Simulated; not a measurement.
Results of a calculation; reference values are marked as such.
Exchange energies: the exact (Fock) value of the Kohn-Sham orbitals and density-functional approximations, as 100 (|E| - |E exact|)/|E exact|, negative where the magnitude is too small. Species: Tc [Kr] 4d5 5s2; Eu34+ [Ar] 3d10 4s1; Ra+ [Rn] 7s1; Rf3+ [Rn] 5f14 7s1. Code: a radial shooting solver on a logarithmic mesh with Libxc functionals. Model: non-relativistic Kohn-Sham, PBE, spin-polarised, spherical densities, point nucleus. Every spin shell is full or empty, so the densities are truly spherical. Functionals are evaluated on that one density, not self-consistently.

functional,Tc,Eu34+,Ra+,Rf3+
exact (hartree),-124.292,-184.314,-401.218,-527.299
LDA,-5.15,-5.34,-3.69,-3.35
B88,+0.06,-0.12,+0.02,+0.07
PBEsol,-2.37,-2.53,-1.77,-1.59
revPBE,-0.24,-0.40,-0.30,-0.24
WC,-0.89,-1.11,-0.64,-0.54
AM05,-4.77,-4.87,-3.51,-3.20
B86b,+0.04,-0.17,-0.05,0.00
revTPSS,-0.86,-1.07,-0.94,-0.86
SCAN,+0.22,+0.07,0.00,0.00
MS2,-0.50,-0.74,-0.71,-0.66
Tao-Mo,-0.74,-0.97,-0.87,-0.81

Timing: 4 timed runs behind this needed 0.24 to 0.53 s of wall time each, on one thread (processor not recorded).
